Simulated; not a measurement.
All-electron atom: Fm29+ in [Xe] 4f14 5d3 (the NIST ground configuration). Method: scalar-relativistic Kohn-Sham, LB94 model potential, spin-polarised, spherical densities, finite nucleus; open shells are filled with parallel spins first (spin-orbit coupling, left out, can overturn this in heavy ions); Fermi nuclear charge, rms radius 5.89 fm (estimated from 0.836 A^(1/3) + 0.57 fm); computed with a radial shooting solver on a logarithmic mesh with Libxc functionals.

Radial electron density D(r) = 4 pi r^2 rho(r):

r (bohr),D(r) (e/bohr),spin D(r)
0.000863,29.17,-0.000160
0.001142,40.56,-0.000220
0.001499,54.82,-0.000291
0.001967,72.34,-0.000375
0.002582,92.56,-0.000464
0.003417,114.4,-0.000548
0.004485,133.5,-0.000602
0.005886,146.2,-0.000596
0.007726,148.8,-0.000443
0.01014,141.1,0.000233
0.01342,130.7,0.00318
0.01761,132.9,0.0143
0.02312,156.9,0.0517
0.03035,190.5,0.159
0.04015,200.2,0.421
0.0527,174.3,0.858
0.06917,159.5,1.27
0.0908,186.4,1.11
0.1192,189.5,0.260
0.1577,137.7,0.272
0.207,128.9,2.04
0.2717,141.8,2.07
0.3566,93.84,0.00248
0.4718,47.66,2.78
0.6193,30.75,6.73
0.8129,11.59,4.14
1.067,1.524,0.765
1.401,0.05304,0.0351
1.853,0.0002932,0.000240

D(r) has 4 maxima, at r = 0.00719, 0.0374, 0.106, 0.257 bohr, and minima at 0.0150, 0.0659, 0.185 bohr, inside which lie 1.81, 10.69, 30.22 electrons.

The calculation behind this took 0.27 s on one thread (processor not recorded).
